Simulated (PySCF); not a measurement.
A PySCF script (with the pyscf-properties extension) for the NMR shieldings of SMILES [SiH3][SiH2][GeH2][C](C)(C)C, C$_{4}$H$_{16}$GeSi$_{2}$, on a GFN2-xTB geometry:

```python
import basis_set_exchange as bse
import numpy as np
from pyscf import gto, dft
from pyscf.prop import nmr

atoms = """
C    -2.596372   -0.629723   -0.339544
C    -1.209105   -0.081224   -0.028672
C    -1.158111    1.403059   -0.371508
C    -0.906532   -0.273517    1.452515
Ge    0.167401   -1.060341   -1.132231
Si    2.382268   -0.259766   -1.041126
Si    3.041801    0.614281    1.001874
H    -3.356577   -0.119272    0.252637
H    -2.834176   -0.491975   -1.393589
H    -2.646737   -1.694296   -0.114222
H    -0.178808    1.820495   -0.135236
H    -1.349473    1.556398   -1.433343
H    -1.908862    1.957630    0.192391
H    -1.653681    0.229110    2.067856
H    -0.913273   -1.333087    1.707046
H     0.071063    0.136967    1.707384
H     0.045826   -2.524671   -0.746040
H    -0.385120   -1.090189   -2.547286
H     2.523152    0.740849   -2.108867
H     3.261546   -1.363538   -1.450088
H     4.469503    0.932093    1.024891
H     2.792219   -0.302988    2.118637
H     2.337298    1.860691    1.326601
"""
names = dict.fromkeys(["C", "Ge", "Si", "H"], "pcSseg-1")
basis = {el: gto.basis.parse(bse.get_basis(n, elements=[el], fmt="nwchem")) for el, n in names.items()}
mol = gto.M(atom=atoms, basis=basis, charge=0, verbose=0)
mf = dft.RKS(mol, xc="PBE0")
mf.grids.level = 2
mf.grids.alignment = dft.numint.BLKSIZE   # the property module wants whole blocks of grid points
mf.conv_tol = 1e-9
mf.kernel()

calc = nmr.RKS(mf)   # GIAO
C = mf.mo_coeff
Co = C[:, mf.mo_occ > 0]
resp = mf.gen_response(singlet=True, hermi=2)
def vind(x):   # induced exchange potential for any number of trial vectors
    d = np.einsum("pi,xij,qj->xpq", C, 2 * x.reshape(-1, C.shape[1], Co.shape[1]), Co, optimize=True)
    return np.einsum("xpq,pi,qj->xij", resp(d - d.transpose(0, 2, 1)), C, Co, optimize=True).ravel()
mo1, _ = nmr.rhf.solve_mo1(calc, with_cphf=vind)
sigma = calc.kernel(mo1)
for i, s in enumerate(sigma):   # ppm
    w = np.linalg.eigvalsh((s + s.T) / 2)
    print("%2d %-2s iso %8.1f  s11 %8.1f  s22 %8.1f  s33 %8.1f" % (i, mol.atom_pure_symbol(i), w.mean(), *w))
```

Q: Give the expected output.

A: 
```
 0 C  iso    154.1  s11    134.0  s22    142.3  s33    185.9
 1 C  iso    156.5  s11    148.5  s22    154.4  s33    166.5
 2 C  iso    155.2  s11    139.1  s22    143.1  s33    183.5
 3 C  iso    154.6  s11    138.8  s22    142.0  s33    182.8
 4 Ge iso   1522.5  s11   1411.9  s22   1446.3  s33   1709.5
 5 Si iso    477.2  s11    469.6  s22    476.3  s33    485.7
 6 Si iso    464.9  s11    457.1  s22    461.9  s33    475.6
 7 H  iso     30.8  s11     26.9  s22     27.7  s33     37.7
 8 H  iso     30.4  s11     25.6  s22     28.5  s33     36.9
 9 H  iso     30.3  s11     25.7  s22     28.5  s33     36.8
10 H  iso     30.4  s11     25.0  s22     30.6  s33     35.7
11 H  iso     30.3  s11     26.2  s22     28.3  s33     36.5
12 H  iso     30.7  s11     27.0  s22     27.8  s33     37.5
13 H  iso     30.8  s11     26.9  s22     28.0  s33     37.4
14 H  iso     30.4  s11     26.5  s22     28.2  s33     36.4
15 H  iso     30.5  s11     24.5  s22     30.3  s33     36.7
16 H  iso     28.0  s11     21.4  s22     23.6  s33     39.0
17 H  iso     27.9  s11     21.0  s22     23.6  s33     39.0
18 H  iso     28.2  s11     24.0  s22     26.0  s33     34.6
19 H  iso     28.3  s11     23.8  s22     25.8  s33     35.3
20 H  iso     28.1  s11     24.1  s22     25.2  s33     34.9
21 H  iso     28.1  s11     24.3  s22     27.1  s33     33.0
22 H  iso     28.0  s11     24.0  s22     27.5  s33     32.5
```

These numbers come from an equivalent density-fitted implementation of the same equations, which agrees with the script to about 0.01 ppm for H and up to a few tenths of a ppm for heavy atoms, so last digits may differ.

Relativistic effects, spin–orbit coupling among them, are left out; they matter for Ge and for the light atoms bonded to it.

Size and cost of the density-fitted run: 237 basis functions, 81 s wall time on 1 thread of an Arm Neoverse V1, shared host; peak memory 1.1 GiB.
